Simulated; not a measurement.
Input (B2GP-PLYP/def2-TZVPD):

Input:
```yaml
crystal:
  periodic: [false, false, false]
  atoms:
    - {symbol: Tc, position_ang: [0.00000000, 0.00000000, 0.00000000]}
basis:
  gaussian:
    orbitals: def2-TZVPD
hamiltonian:
  xc: {name: B2GP-PLYP}
magnetization: {spin_polarized: true, initial_magnetization: 5}
correlation: {electrons: outside_noble_gas}
scf: {lower_state_search: full}
```

Output:

```
Functional definition: B2GP-PLYP
integrals: 0.01 GiB planned
241 factors; integrals over basis functions are off by at most 2.4e-4 eV
mean field: 0.10 GiB planned
mean field evaluation 1: about -2188.7049 eV, gradient 3.8e0 eV
mean field evaluation 2: about -2188.7063 eV, gradient 3.7e0 eV
mean field evaluation 4: about -2188.7741 eV, gradient 3.1e-1 eV
mean field evaluation 8: about -2188.7747 eV, gradient 2.1e-3 eV
mean field evaluation 16: about -2188.7747 eV, gradient 1.1e-6 eV
mean field evaluation 32: about -1874.3081 eV, gradient 1.1e2 eV
mean field evaluation 64: about -2188.7732 eV, gradient 1.6e-1 eV
mean field evaluation 96: about -2188.2181 eV, gradient 2.3e-2 eV
mean field -2188.77466161 eV, -80.4359852093 hartree, gradient 9.8e-7 eV, S^2 8.767896; 8 other end points of the search recorded, 0 dependent functions left out
4 core orbitals not correlated
reference -2188.77472905 eV, -80.4359876878 hartree; 6, 1 occupied and 30, 35 virtual orbitals, 241 factors
second order -3.05046393 eV of doubles, -0.00000000 eV of singles
Total energy: -2189.87289606 eV, -80.4763445812 hartree
```
